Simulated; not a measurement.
V(CH2)Cl3 (CH2Cl3V), 7 atoms. Hardware: 4 threads of Arm Neoverse V2 on a shared host.

The 6-31G sets use Cartesian d functions. Correlated methods freeze 21 core orbitals; core or outer-core shells of V are correlated, in sets that lack core-valence functions.

(1) How many basis functions does each of these runs have, and roughly what does it cost? ωB97M-V/def2-TZVP, charge 0 singlet, energy, from earlier orbitals; PBE0-D4/def2-TZVP, charge 0 triplet at the geometry of the charge 0 singlet, energy; B2PLYP/def2-TZVP, charge 0 singlet, energy, from earlier orbitals; PBE-QIDH/def2-TZVP, charge 0 singlet, energy, from earlier orbitals; LDA (SPW92)/def2-TZVP, charge 0 singlet, energy, from earlier orbitals; PBE0-D4/def2-SVP, charge 0 singlet, energy with a search over starts; HF/6-31G, charge 0 singlet, energy; PBE0-D4/def2-SVP, charge 0 singlet, relaxation, 8 steps; PBE0-D4/def2-SVP, charge 0 singlet, energy, from earlier orbitals; CCSD(T)/def2-TZVP, charge 0 singlet, energy, from earlier orbitals; RPA@PBE/def2-TZVP, charge 0 singlet, energy, from earlier orbitals; r2SCAN-D4/def2-TZVP, charge 0 singlet, energy and forces, from earlier orbitals.

## Answers

(1) Other jobs shared the machine, so times can vary by a factor of up to 3. A dash marks memory too small to be measured apart from the calling script's.

```json
{"run": "HF/6-31G, charge 0 singlet, energy", "functions": "81", "fitting or Cholesky vectors": "1010", "wall time": "0.75 s", "peak host memory (GiB)": "–"}
{"run": "LDA (SPW92)/def2-TZVP, charge 0 singlet, energy, from earlier orbitals", "functions": "199", "fitting or Cholesky vectors": "1470", "wall time": "1.3 s", "peak host memory (GiB)": "–"}
{"run": "PBE0-D4/def2-SVP, charge 0 singlet, energy, from earlier orbitals", "functions": "109", "fitting or Cholesky vectors": "1077", "wall time": "1.8 s", "peak host memory (GiB)": "–"}
{"run": "PBE0-D4/def2-SVP, charge 0 singlet, energy with a search over starts", "functions": "109", "fitting or Cholesky vectors": "1077", "wall time": "1.9 s", "peak host memory (GiB)": "–"}
{"run": "RPA@PBE/def2-TZVP, charge 0 singlet, energy, from earlier orbitals", "functions": "199", "fitting or Cholesky vectors": "1321", "wall time": "4.6 s", "peak host memory (GiB)": "–"}
{"run": "r2SCAN-D4/def2-TZVP, charge 0 singlet, energy and forces, from earlier orbitals", "functions": "199", "fitting or Cholesky vectors": "1470", "wall time": "6 s", "peak host memory (GiB)": "–"}
{"run": "B2PLYP/def2-TZVP, charge 0 singlet, energy, from earlier orbitals", "functions": "199", "fitting or Cholesky vectors": "1321", "wall time": "6 s", "peak host memory (GiB)": "–"}
{"run": "PBE-QIDH/def2-TZVP, charge 0 singlet, energy, from earlier orbitals", "functions": "199", "fitting or Cholesky vectors": "1321", "wall time": "7 s", "peak host memory (GiB)": "–"}
{"run": "PBE0-D4/def2-TZVP, charge 0 triplet at the geometry of the charge 0 singlet, energy", "functions": "199", "fitting or Cholesky vectors": "1579", "wall time": "10 s", "peak host memory (GiB)": "0.95"}
{"run": "ωB97M-V/def2-TZVP, charge 0 singlet, energy, from earlier orbitals", "functions": "199", "fitting or Cholesky vectors": "1510", "wall time": "11 s", "peak host memory (GiB)": "0.82"}
{"run": "PBE0-D4/def2-SVP, charge 0 singlet, relaxation, 8 steps", "functions": "109", "fitting or Cholesky vectors": "1183", "wall time": "20 s", "peak host memory (GiB)": "–"}
{"run": "CCSD(T)/def2-TZVP, charge 0 singlet, energy, from earlier orbitals", "functions": "199", "fitting or Cholesky vectors": "1321", "wall time": "1.8 min", "peak host memory (GiB)": "2.5"}
```
